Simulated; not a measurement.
Values are calculated unless marked as measured or tabulated.
Species: Db2+. Configuration: [Rn] 5f14 6d2 7p1 (not the ground configuration). Code: a radial shooting solver on a logarithmic mesh with Libxc functionals. Model: non-relativistic Kohn-Sham, TPSS, spin-unpolarised, spherical densities, point nucleus; meta-GGA in the generalised Kohn-Sham scheme; relativity is left out, which matters for an element this heavy.

Unscreened Slater integrals over Kohn-Sham orbitals (hartree).

| integral | value |
|---|---|
| F0(7p,7p) | 0.23134 |
| F2(7p,7p) | 0.12873 |
| F0(7p,6d) | 0.27784 |
| F2(7p,6d) | 0.098657 |
| G1(7p,6d) | 0.043495 |
| G3(7p,6d) | 0.036362 |
| F0(7p,6p) | 0.28830 |
| F2(7p,6p) | 0.073249 |
| G0(7p,6p) | 0.012538 |
| G2(7p,6p) | 0.017728 |
| F0(7p,5f) | 0.30054 |
| F2(7p,5f) | 0.040717 |
| G2(7p,5f) | 0.0098717 |
| G4(7p,5f) | 0.0089202 |
| F0(6d,6d) | 0.44287 |
| F2(6d,6d) | 0.23666 |
| F4(6d,6d) | 0.15817 |
| F0(6d,6p) | 0.50126 |
| F2(6d,6p) | 0.25412 |
| G1(6d,6p) | 0.30156 |
| G3(6d,6p) | 0.18883 |
| F0(6d,5f) | 0.55540 |
| F2(6d,5f) | 0.15844 |
| F4(6d,5f) | 0.077715 |
| G1(6d,5f) | 0.057702 |
| G3(6d,5f) | 0.050164 |
| G5(6d,5f) | 0.039861 |
| F0(6p,6p) | 0.59831 |
| F2(6p,6p) | 0.32955 |
| F0(6p,5f) | 0.71219 |
| F2(6p,5f) | 0.26724 |
| G2(6p,5f) | 0.12076 |
| G4(6p,5f) | 0.096620 |
| F0(5f,5f) | 1.0707 |
| F2(5f,5f) | 0.54156 |
| F4(5f,5f) | 0.35844 |
| F6(5f,5f) | 0.26524 |

Derived for the open shells (J is the average intra-shell exchange parameter used in DFT+U). 6d: Racah B = F2/49 - 5 F4/441 = 0.003037 hartree, C = 35 F4/441 = 0.01255 hartree, C/B = 4.13, F4/F2 = 0.668, J = (F2 + F4)/14 = 0.02820 hartree. 7p: J = F2/5 = 0.02575 hartree.

Time and hardware: the calculation behind this took 0.2 s of wall time on one thread (processor not recorded).
